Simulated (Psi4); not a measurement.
Input for Psi4 (silacyclobutane with one C–H bond stretched to 1.8 times its length, not an equilibrium structure; closed-shell restricted HF):
```
memory 2 GB

molecule {
0 1
C     0.94016925    0.39805364    0.93756297
C     0.99930330   -0.74626934   -0.09591889
Si   -0.77881964   -0.36144439   -0.68319456
C    -0.38448642    1.07057269    0.52035540
H     1.79758492    1.06860867    0.88594702
H     0.88094386    0.00849054    1.95305098
H     1.76805182   -0.57948533   -0.84803349
H     1.18886207   -1.72221791    0.34515954
H    -1.81068026   -1.29894242   -0.23630310
H    -0.96271943   -0.02265274   -2.09491916
H    -0.09068822    2.80182898   -0.34803925
H    -1.06721963    1.23989694    1.34991129
}

set {
  basis 3-21g
  stability_analysis check
  scf_type pk
}

energy('scf')
print_variables()
```

Task: Predict the number of basis functions from HF/3-21G in Psi4.

Result: 56

Task: What nuclear repulsion energy does HF/3-21G give?

Result: 165.0026 Eh

Task: Predict the total energy from HF/3-21G.

Result: -404.838149 Ha

Task: What is the computed dipole moment (HF/3-21G)?

Result: 1.48 D
